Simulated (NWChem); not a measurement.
System: AlH3SCl2; SMILES of its parts S.[Cl][AlH][Cl]

NWChem input:

```
start job
memory heap 200 mb stack 900 mb global 1100 mb
geometry units angstroms noautosym nocenter noautoz
  Al     0.298806     0.229862     0.684940
  H      0.113905     0.132207     2.243637
  Cl    -0.291026     2.007519    -0.337859
  Cl     1.905806    -0.861047    -0.208466
  S     -1.686836    -1.214438    -0.064698
  H     -1.438029    -1.188395    -1.391218
  H     -1.145972    -2.440379     0.102782
end
basis spherical
  * library sto-3g
end
dft
  xc b3lyp
  iterations 150
end
property
  response 1 0.0773
end
task dft property
```

Output (shortened):

```
             Northwest Computational Chemistry Package (NWChem) 7.3.0
             --------------------------------------------------------

                             Geometry "geometry" -> ""
                             -------------------------

 Output coordinates in angstroms (scale by  1.889725989 to convert to a.u.)

  No.       Tag          Charge          X              Y              Z
 ---- ---------------- ---------- -------------- -------------- --------------
    1 Al                  13.0000     0.29880600     0.22986200     0.68494000
    2 H                    1.0000     0.11390500     0.13220700     2.24363700
    3 Cl                  17.0000    -0.29102600     2.00751900    -0.33785900
    4 Cl                  17.0000     1.90580600    -0.86104700    -0.20846600
    5 S                   16.0000    -1.68683600    -1.21443800    -0.06469800
    6 H                    1.0000    -1.43802900    -1.18839500    -1.39121800
    7 H                    1.0000    -1.14597200    -2.44037900     0.10278200

 Effective nuclear repulsion energy (a.u.)     315.2025466770

                              NWChem Property Module
                              ----------------------

                                 NWChem DFT Module
                                 -----------------

 Summary of "ao basis" -> "ao basis" (spherical)
 ------------------------------------------------------------------------------
       Tag                 Description            Shells   Functions and Types
 ---------------- ------------------------------  ------  ---------------------
 Al                          sto-3g                  5        9   3s2p
 H                           sto-3g                  1        1   1s
 Cl                          sto-3g                  5        9   3s2p
 S                           sto-3g                  5        9   3s2p

            General Information
            -------------------
          SCF calculation type: DFT
          Wavefunction type:  closed shell.
          No. of atoms     :     7
          No. of electrons :    66
           Alpha electrons :    33
            Beta electrons :    33
          Charge           :     0
          Spin multiplicity:     1
          Use of symmetry is: off; symmetry adaption is: off
          Maximum number of iterations: 150
          AO basis - number of functions:    39
                     number of shells:    23
          Convergence on energy requested:  1.00D-06
          Convergence on density requested:  1.00D-05
          Convergence on gradient requested:  5.00D-04

              XC Information
              --------------
                         B3LYP Method XC Potential
                     Hartree-Fock (Exact) Exchange  0.200
                        Slater Exchange Functional  0.800 local
                    Becke 1988 Exchange Functional  0.720 non-local
              Lee-Yang-Parr Correlation Functional  0.810
                  VWN I RPA Correlation Functional  0.190 local

             Grid Information
             ----------------
          Grid used for XC integration:  medium
          Radial quadrature: Mura-Knowles
          Angular quadrature: Lebedev.
          Tag              B.-S. Rad. Rad. Pts. Rad. Cut. Ang. Pts.
          ---              ---------- --------- --------- ---------
          Al                  1.25       88           8.0       590
          H                   0.35       45          10.0       434
          Cl                  1.00       88          11.0       590
          S                   1.00       88           9.0       590
          Grid pruning is: on
          Number of quadrature shells:   487
          Spatial weights used:  Erf1

      Superposition of Atomic Density Guess
      -------------------------------------

 Sum of atomic energies:       -1542.48055955

      Non-variational initial energy
      ------------------------------

 Total energy =   -1542.186759
 1-e energy   =   -2775.349667
 2-e energy   =     917.960362
 HOMO         =      -0.150845
 LUMO         =       0.272943

   convergence    iter        energy       DeltaE   RMS-Dens  Diis-err
 ---------------- ----- ----------------- --------- --------- ---------
 d= 0,ls=0.0,diis     1  -1545.5457831145 -1.86D+03  4.08D-02  3.31D-01
 d= 0,ls=0.0,diis     2  -1545.5953422373 -4.96D-02  1.68D-02  1.72D-01
 d= 0,ls=0.0,diis     3  -1545.6333127292 -3.80D-02  1.43D-03  2.22D-03
 d= 0,ls=0.0,diis     4  -1545.6336892624 -3.77D-04  2.77D-04  3.01D-05
 d= 0,ls=0.0,diis     5  -1545.6336961528 -6.89D-06  7.16D-05  3.69D-06
 d= 0,ls=0.0,diis     6  -1545.6336969884 -8.36D-07  1.01D-05  3.35D-08
 d= 0,ls=0.0,diis     7  -1545.6336969972 -8.76D-09  2.15D-06  2.23D-09

         Total DFT energy =    -1545.633696997167
      One electron energy =    -2772.543569677059
           Coulomb energy =     1013.775840589677
    Exchange-Corr. energy =     -102.068514586788
 Nuclear repulsion energy =      315.202546677003

 Numeric. integr. density =       65.999989877875

                       DFT Final Molecular Orbital Analysis
                       ------------------------------------

 Vector   31  Occ=2.000000D+00  E=-2.105349D-01
              MO Center=  4.9D-01,  9.9D-01, -2.8D-01, r^2= 3.9D+00
   Bfn.  Coefficient  Atom+Function         Bfn.  Coefficient  Atom+Function
  ----- ------------  ---------------      ----- ------------  ---------------
    17      0.614672  3 Cl px                28     -0.458110  4 Cl pz
    18      0.449304  3 Cl py                26     -0.341150  4 Cl px
    19      0.309619  3 Cl pz                27     -0.217849  4 Cl py
    13     -0.170031  3 Cl px                24      0.126582  4 Cl pz
    14     -0.124217  3 Cl py                22      0.094282  4 Cl px

 Vector   32  Occ=2.000000D+00  E=-2.062098D-01
              MO Center=  1.3D+00, -2.6D-01, -9.8D-02, r^2= 3.5D+00
   Bfn.  Coefficient  Atom+Function         Bfn.  Coefficient  Atom+Function
  ----- ------------  ---------------      ----- ------------  ---------------
    28      0.736325  4 Cl pz                27     -0.484851  4 Cl py
    17      0.432941  3 Cl px                10     -0.214708  2 H  s
    24     -0.203508  4 Cl pz                23      0.133820  4 Cl py
    13     -0.119748  3 Cl px                35      0.103559  5 S  px
    19      0.102404  3 Cl pz                26      0.101971  4 Cl px

 Vector   33  Occ=2.000000D+00  E=-2.043594D-01
              MO Center= -9.6D-02,  1.6D+00, -1.3D-01, r^2= 2.7D+00
   Bfn.  Coefficient  Atom+Function         Bfn.  Coefficient  Atom+Function
  ----- ------------  ---------------      ----- ------------  ---------------
    19      0.800114  3 Cl pz                17     -0.407553  3 Cl px
    18      0.273124  3 Cl py                10     -0.258019  2 H  s
    15     -0.221088  3 Cl pz                27      0.216293  4 Cl py
    28      0.195114  4 Cl pz                13      0.112556  3 Cl px
    35      0.102612  5 S  px                14     -0.075358  3 Cl py

 Vector   34  Occ=0.000000D+00  E= 1.359283D-01
              MO Center= -8.3D-02, -9.6D-02,  3.0D-01, r^2= 3.0D+00
   Bfn.  Coefficient  Atom+Function         Bfn.  Coefficient  Atom+Function
  ----- ------------  ---------------      ----- ------------  ---------------
     6      0.971707  1 Al s                 18      0.426292  3 Cl py
    10     -0.401157  2 H  s                 26      0.397335  4 Cl px
    37     -0.351486  5 S  pz                35     -0.329871  5 S  px
     9     -0.328078  1 Al pz                 2     -0.280890  1 Al s
    38     -0.237167  6 H  s                  7     -0.234068  1 Al px

 Vector   35  Occ=0.000000D+00  E= 1.478024D-01
              MO Center= -1.4D+00, -1.4D+00, -2.3D-01, r^2= 2.0D+00
   Bfn.  Coefficient  Atom+Function         Bfn.  Coefficient  Atom+Function
  ----- ------------  ---------------      ----- ------------  ---------------
    39      0.740215  7 H  s                 36      0.718929  5 S  py
    37     -0.683757  5 S  pz                38     -0.673137  6 H  s
     6     -0.244060  1 Al s                 32     -0.195160  5 S  py
    33      0.184287  5 S  pz                 8      0.147921  1 Al py
    10      0.140550  2 H  s                 26     -0.116778  4 Cl px

 Vector   36  Occ=0.000000D+00  E= 1.936032D-01
              MO Center=  4.8D-01,  3.9D-01,  6.3D-01, r^2= 2.3D+00
   Bfn.  Coefficient  Atom+Function         Bfn.  Coefficient  Atom+Function
  ----- ------------  ---------------      ----- ------------  ---------------
     7      0.748622  1 Al px                 8      0.616303  1 Al py
     6      0.451901  1 Al s                 27     -0.294544  4 Cl py
     3     -0.287667  1 Al px                10     -0.259746  2 H  s
    17     -0.256841  3 Cl px                 4     -0.235909  1 Al py
    37      0.225991  5 S  pz                36      0.198208  5 S  py

     Multipole analysis of the density
     ---------------------------------

     L   x y z        total         alpha         beta         nuclear
     -   - - -        -----         -----         ----         -------
     0   0 0 0     -0.000000    -33.000000    -33.000000     66.000000

     1   1 0 0     -1.437071     -2.491350     -2.491350      3.545629
     1   0 1 0     -1.559041     -0.354951     -0.354951     -0.849139
     1   0 0 1      0.187031      0.531244      0.531244     -0.875457

     2   2 0 0    -38.205285   -221.344486   -221.344486    404.483687
     2   1 1 0      5.977053      2.342985      2.342985      1.291083
     2   1 0 1      2.132711     -1.545326     -1.545326      5.223364
     2   0 2 0    -36.868753   -219.817275   -219.817275    402.765797
     2   0 1 1      1.864816      7.138749      7.138749    -12.412682
     2   0 0 2    -34.882654    -45.697558    -45.697558     56.512463

 *** CALLING NEW AORESP DRIVER FOR CLOSED AND OPEN SHELLS ***
 Entering AOResponse driver routine

--------------------------------------------------------------------------------

          -----------------------------------------------
          Solving response equations for perturbing field
          -----------------------------------------------

 number of frequencies:     1
 frequency in a.u.:  0.7730000E-01
 Perturbing field: electric
 Using El. Dipole Length Gauge

 Setting up CPKS with frequency omega =      0.07730000 a.u.

                            NWChem Dynamic CPHF Module
                            --------------------------

    scftype = RHF
    nclosed =   33
      nopen =    0
  variables =      396
  num. vecs =        3
  tolerance =   1.0D-04
  max. iter =   50

 SCF residual:    2.4118599107804991E-006

Iterative solution of linear equations
  No. of variables      396
  No. of equations        3
  Maximum subspace       30
       Convergence  1.0D-04

   iter   nsub   residual    time
   ----  ------  --------  ---------
     1      3    2.29D+00       5.3
     2      6    5.93D-01       7.3
     3      9    4.76D-02       9.1
     4     12    1.31D-03      10.9
     5     15    1.81D-04      12.5
     6     18    3.60D-05      14.1

 Electric Dipole Response Matrix (nonzero elements):

              1        2        3
    1   24.0322  -4.5154   0.0194
    2   -4.5154  31.7167  -1.5647
    3    0.0194  -1.5647  23.2605

 ------------------------------------------
 average:        26.33648 + I       0.00000

 DFT Linear Response polarizability / au
 Frequency  =       0.0773000 / au
 Wavelength =     589.4353558 / nm
              X              Y              Z
 -----------------------------------------------
 X      24.0321961     -4.5154430      0.0193886
 Y      -4.5154444     31.7166931     -1.5647299
 Z       0.0193864     -1.5647256     23.2605471
 -----------------------------------------------
 Eigenvalues =      21.6605556     33.9940906     23.3547901
 Isotropic   =      26.3364788
 Anisotropic =      11.5797502
 -----------------------------------------------

 Magnetic Dipole Response Matrix (nonzero elements):
```

Level: B3LYP/STO-3G. STO-3G and 3-21G are far too small for this property and stand as cheap habits. The geometry was optimised at B3LYP/6-31G* (spherical d).
